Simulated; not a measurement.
Input file for C2H9NOSn, SMILES `C[N](C)[SnH2][OH]`:

```yaml
crystal:
  periodic: [false, false, false]
  atoms:
    - {symbol: C, position_ang: [0.528379, 1.154176, 1.163302]}
    - {symbol: N, position_ang: [0.004208, 0.361793, 0.080497]}
    - {symbol: C, position_ang: [-1.378709, 0.648394, -0.212492]}
    - {symbol: Sn, position_ang: [0.694702, -1.503597, -0.244437]}
    - {symbol: O, position_ang: [0.487563, -1.759088, -2.182512]}
    - {symbol: H, position_ang: [-0.016474, 1.016177, 2.112128]}
    - {symbol: H, position_ang: [0.473184, 2.223133, 0.914597]}
    - {symbol: H, position_ang: [1.580301, 0.917404, 1.345471]}
    - {symbol: H, position_ang: [-2.053766, 0.459593, 0.638821]}
    - {symbol: H, position_ang: [-1.497143, 1.704933, -0.489766]}
    - {symbol: H, position_ang: [-1.726449, 0.051389, -1.059379]}
    - {symbol: H, position_ang: [2.334697, -1.488202, 0.231596]}
    - {symbol: H, position_ang: [-0.253504, -2.777204, 0.381607]}
    - {symbol: H, position_ang: [0.823002, -1.008912, -2.679431]}
basis:
  gaussian: {orbitals: def2-TZVPP}
correlation: {method: ccsd_t}
```

```sh
$ dft run in.yaml --threads 2 --pin off --events-out ev --progress --plain --max-ram 31744MiB --backend cuda --devices 0, --max-vram 18GiB
```

Output of the program, abridged:

```
Functional definition: HF
1932 factors; integrals over basis functions are off by at most 1.0e-3 eV
mean field evaluation 1: about -11523.6598 eV, gradient 5.2e1 eV
mean field evaluation 2: about -11523.9271 eV, gradient 5.2e1 eV
mean field evaluation 4: about -11529.6696 eV, gradient 4.6e0 eV
mean field evaluation 8: about -11529.7522 eV, gradient 2.8e-1 eV
mean field -11529.75255819 eV, -423.7105913663 hartree, gradient 2.7e-6 eV, S^2 0.000000; 0 other end points of the search recorded, 0 dependent functions left out
8 core orbitals not correlated: weight in the atoms' cores, before any rotation towards them, 1.000 or more for the frozen orbitals, at most 0.000 for the correlated occupied ones
reference -11529.75255819 eV, -423.7105913663 hartree; 21, 21 occupied and 271, 271 virtual orbitals, 1932 factors
second order -31.21246317 eV of doubles, -0.00000000 eV of singles
cycle   1  -31.15861239 eV  change    5.4e-2 eV  update   1.3e-1
cycle   2  -31.93154336 eV  change   -7.7e-1 eV  update   3.7e-2
cycle   3  -32.10228878 eV  change   -1.7e-1 eV  update   2.0e-2
cycle   4  -32.08847550 eV  change    1.4e-2 eV  update   5.1e-3
cycle   5  -32.08545661 eV  change    3.0e-3 eV  update   2.6e-3
cycle   6  -32.08655346 eV  change   -1.1e-3 eV  update   9.7e-4
cycle   7  -32.08629611 eV  change    2.6e-4 eV  update   4.5e-4
cycle   8  -32.08618571 eV  change    1.1e-4 eV  update   1.5e-4
cycle   9  -32.08626113 eV  change   -7.5e-5 eV  update   5.8e-5
cycle  10  -32.08627063 eV  change   -9.5e-6 eV  update   2.4e-5
perturbative correction -1.15810641 eV, -0.0425596256 hartree
Total energy: -11562.99693523 eV, -424.9322996888 hartree
```

Run time 4.5 s (2 threads of an AMD EPYC 7R13 on a shared host and a share of an NVIDIA H100 80 GB); peak host memory 0.87 GiB.

Correlation energy per correlated electron: -0.792 eV. T1 diagnostic: 0.0129.
